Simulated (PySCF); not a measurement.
# Dipole moment and polarisability of `CC[O][Al]1[CH2]CC[CH2]1`

C6H13AlO.
Numbering: `[CH3:1][CH2:2][O:3][Al:4]1[CH2:5][CH2:6][CH2:7][CH2:8]1` (hydrogens: H9, H10, H11 on C1; H12, H13 on C2; H14, H15 on C5; H16, H17 on C6; H18, H19 on C7; H20, H21 on C8)

Geometry (PBE0-D3(BJ)/def2-SVP, Å), atoms numbered from 1 in this order:
```
atom  x, y, z in Å
C1     3.1056    0.9383   -0.2524
C2     2.9226   -0.2077    0.7243
O3     1.6590   -0.7829    0.6633
Al4    0.0189   -0.4808    0.3587
C5    -1.4663   -1.7550    0.2811
C6    -2.6488   -0.7659    0.2930
C7    -2.3187    0.5186   -0.4928
C8    -1.0038    1.1562   -0.0027
H9     2.3907    1.7515   -0.0471
H10    2.9452    0.5964   -1.2874
H11    4.1224    1.3556   -0.1860
H12    3.6784   -0.9892    0.5221
H13    3.1217    0.1511    1.7527
H14   -1.4422   -2.3138   -0.6733
H15   -1.5323   -2.5110    1.0781
H16   -3.5748   -1.2180   -0.1024
H17   -2.8738   -0.4824    1.3381
H18   -2.2147    0.2505   -1.5611
H19   -3.1690    1.2207   -0.4409
H20   -1.1770    1.7092    0.9402
H21   -0.5893    1.8845   -0.7166
```

Level: CAM-B3LYP/def2-SVPD (PySCF), static field, nuclei fixed, core orbitals frozen in the response. The polarisability tensor in these axes (au):

```
x   116.18   2.83   3.38
y     2.83  94.32  -3.07
z     3.38  -3.07  83.58
```

Question: Give the principal values, the mean and the anisotropy Δα = √{½[(α1 − α2)² + (α2 − α3)² + (α1 − α3)²]}.

Answer: Principal values 82.29, 94.98 and 116.81 au; mean 98.03 au = 14.53 Å³ = 16.16 × 10⁻⁴⁰ C²·m²/J; Δα = 30.24 au (31 % of the mean).

Question: What is the dipole moment, and where does it point?

Answer: (0.63, 0.75, -0.09) D, 0.99 D in size, pointing from the negative to the positive side. Measured along this direction, the outermost atoms are H16 at the negative end and H11 at the positive end.

Question: Molar refractivity from α?

Answer: Lorentz–Lorenz: R = (4π/3)N_A α = 2.5225 cm³/(mol·Å³) × 14.53 Å³ = 36.6 cm³/mol, in the limit of long wavelengths.

Question: Find the Langevin capture rate constant for NO+ (29.998 u) meeting this molecule (128.078 u), k = 2.342 × 10⁻⁹ cm³/s × √(α in Å³ / reduced mass in u).

Answer: The reduced mass is 24.31 u, so k = 1.81 × 10⁻⁹ cm³/s. The formula leaves out the permanent dipole, which adds to the capture rate.

Question: What would n − 1 = 2πNα be for an ideal gas of these molecules at 400 K and 1 atm, electronic part alone?

Answer: N = p/kT = 1.8347 × 10¹⁹ cm⁻³, so n − 1 = 2π × N × 14.53 × 10⁻²⁴ cm³ = 1675 × 10⁻⁶ at long wavelengths.

Question: What depolarisation ratio follows for Rayleigh scattering of linearly polarised light, taking the static tensor?

Answer: ρ = 3Δα²/(45ᾱ² + 4Δα²) = 2744.0/(432436 + 3658.7) = 0.00629.

One conformer (not necessarily the lowest) at the PBE0-D3(BJ)/def2-SVP geometry, without solvent, vibrations or thermal averaging.

Cost: the TDDFT CAM-B3LYP/def2-SVPD run behind this (21 atoms in its input) needed 5 min (wall time) on one thread of Arm Neoverse N1, with a peak memory of 1.3 GiB. The host was shared with other jobs, which can slow a run.
